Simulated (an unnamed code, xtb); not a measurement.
One start, two levels: Ga(Me)2 (intended: SMILES [CH3][Ga][CH3]), torsions set: C2-Ga1-C6-H7 = 90 deg, C6-Ga1-C2-H3 = 0 deg.

```xyz
9

Ga     0.3340     1.0687     0.0775
C     -0.6224     0.3209    -1.7121
H     -0.8808    -0.7361    -1.6194
H      0.0126     0.4446    -2.5899
H     -1.5409     0.8935    -1.8623
C      0.6308    -0.3076     1.7168
H      1.6039    -0.7935     1.6010
H     -0.1437    -1.0792     1.6982
H      0.6064     0.1886     2.6901
```
Charge 0, spin multiplicity 2.

With GFN2-xTB (xtb) the first stationary point (minimum) lies 0.31 kcal/mol below the start; the intended bonds are there; point group C1.

Question: What does PBE0/def2-TZVP, unrestricted (unnamed code) give from the same start?

Answer: The same connectivity: the first stationary point (minimum) lies 6.28 kcal/mol below the start; the intended bonds are there; point group C1.
Bonds (Å): Ga1–C2 1.999, Ga1–C6 1.999, C2–H3 1.095, C2–H4 1.089, C2–H5 1.095, C6–H7 1.095, C6–H8 1.095, C6–H9 1.089; angles (°): C2–Ga1–C6 118.6, Ga1–C2–H3 109.0, Ga1–C2–H4 113.1, Ga1–C2–H5 108.7, H3–C2–H4 109.1, H3–C2–H5 107.9, H4–C2–H5 108.9, Ga1–C6–H7 108.7, Ga1–C6–H8 109.1, Ga1–C6–H9 113.0, H7–C6–H8 107.9, H7–C6–H9 108.9, H8–C6–H9 109.1. GFN2-xTB: This xTB method has no spin polarisation; the multiplicity only sets the occupations.
PBE0: <S²> = 0.75. Bonds are judged by distance (1.2 times the sum of covalent radii, 1.32 for bridging hydrogen, 1.5 where pieces are held stiffly; atoms across a flat four-ring of two O, N, S or halogen bridges, and doubly bridged s-block atoms, are not joined).
